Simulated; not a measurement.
All-electron atom: Kr14+ in [Ar] 3d4.

Calculated with a radial shooting solver on a logarithmic mesh with Libxc functionals: Dirac Kohn-Sham, PBEsol, spin-unpolarised, spherical densities, finite nucleus; open shells fill j = l - 1/2 first; Fermi nuclear charge, rms radius 4.1884 fm.

Energy parts (hartree):
| part | energy |
|---|---|
| total | -2696.45886 |
| kinetic | 2772.43246 |
| electron-nucleus | -6167.19511 |
| Hartree | 778.96930 |
| exchange-correlation | -80.66550 |

Orbitals (lengths in bohr, moments of r in powers of bohr; <r^-3> diverges for s and p1/2; r(max) is where P^2 peaks; r(90%) holds 90 % of the orbital's charge):
orbital  occ.  eigenvalue (hartree)  <r^-3>  r(90%)   r(max)
1s1/2       2             -535.7301       -  0.0743  0.02709
2s1/2       2             -84.45531       -   0.283   0.1543
2p1/2       2             -77.92150       -   0.257   0.1211
2p3/2       4             -75.93913    1431   0.262   0.1244
3s1/2       2             -23.66371       -   0.726   0.4506
3p1/2       2             -21.35787       -   0.729   0.4366
3p3/2       4             -21.00136   260.3   0.740   0.4439
3d3/2       4             -17.13498   37.83   0.721   0.3725
3d5/2       0             -17.06694   36.63   0.724   0.3745
4s1/2       0             -10.36759       -    1.48    1.017
4p1/2       0              -9.53120       -    1.53    1.041
4p3/2       0              -9.43129   73.31    1.55    1.053
4d3/2       0              -8.09690   10.45    1.63    1.080
4d5/2       0              -8.07789   10.13    1.63    1.083
4f5/2       0              -6.81911   1.863    1.63   0.9735
4f7/2       0              -6.81580   1.854    1.63   0.9743

The highest occupied level is 3d3/2 at -466.27 eV. The density falls to 0.001 e/bohr^3 at r = 1.44 bohr.

Run time: the run behind this took 0.1 s (wall time) on one thread (processor not recorded).
